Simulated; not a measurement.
Total energies of Cu(en)(ox) (C₄H₈CuN₂O₄) from the program at PBE-D4/def2-TZVP, gas phase (1 Eh = 27.2114 eV = 2625.5 kJ/mol). The reference geometry is relaxed at r2SCAN-D4/def2-SVP.

```
                 state                       geometry  energy (Eh)
      charge 0 doublet                      reference  -2207.62977
      charge 1 triplet                      reference  -2207.35088
      charge 1 triplet  relaxed at r2SCAN-D4/def2-SVP  -2207.36901
free Cu atom (doublet)                              –  -1640.24447
 free N atom (quartet)                              –    -54.53214
 free C atom (triplet)                              –    -37.79597
 free H atom (doublet)                              –     -0.49962
 free O atom (triplet)                              –    -75.00967
```

Single mean-field runs in def2-TZVP are fitted with def2-universal-jkfit.

Work out the vertical ionisation energy to the triplet.

E(charge 1 triplet) − E(charge 0 doublet) = -2207.35088 − (-2207.62977) = 0.27889 Eh = 7.59 eV. For comparison, −ε of the highest occupied level of the spin that leaves is 4.61 eV at this level, 2.98 eV less.

How much does the charge 1 triplet relax, and what is the adiabatic ionisation energy?

Relaxation: -2207.35088 − (-2207.36901) = 0.01813 Eh = 0.49 eV. Adiabatic ionisation energy: 0.26076 Eh = 7.10 eV, without zero-point energy. Bonds change on the way (1 lost, 0 formed), so the relaxed form is another species. 

What is the binding energy per atom against free atoms?

Atoms: 1 × (-1640.24447) + 2 × (-54.53214) + 4 × (-37.79597) + 8 × (-0.49962) + 4 × (-75.00967) = -2204.52827 Eh. Binding: -2204.52827 − (-2207.62977) = 3.10150 Eh = 84.40 eV, or 4.44 eV for each of 19 atoms (no zero-point energy, no counterpoise term).

Run times: 3 timed runs behind this (PBE-D4/def2-TZVP single point; inputs of 19 atoms) took 3.3 to 4.6 s of wall time each, on one NVIDIA H100 GPU, with 2 threads of AMD EPYC 7R13. Launch command: `dft run in.yaml --threads 2 --pin off --events-out ev --progress --plain --max-ram 22528MiB --backend cuda --devices 0, --max-vram 18GiB`. The hosts and some GPUs were shared with other jobs. The program was a development build.
